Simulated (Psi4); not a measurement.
The Psi4 input:
```
memory 2 GB

molecule mol {
1 2
  C    -0.073882    1.119810    0.010353
  S    -0.041344   -0.650098   -0.006703
  H     1.309198   -0.804870    0.002888
  H    -1.108580    1.459369    0.005168
  H     0.444890    1.505535    0.894568
  H     0.459297    1.522683   -0.857495
}

set basis aug-cc-pvdz
set reference uhf

energy('ccsd')
print_variables()
```

Q: What is the computed MP2 correlation energy (Psi4 with CCSD/aug-cc-pVDZ)?

A: -0.2776 Eh

Q: Give the SCF-reference <S^2> at the level CCSD/aug-cc-pVDZ.

A: 0.764

These values belong to the state on which the SCF converged, which isn't shown to be the lowest.
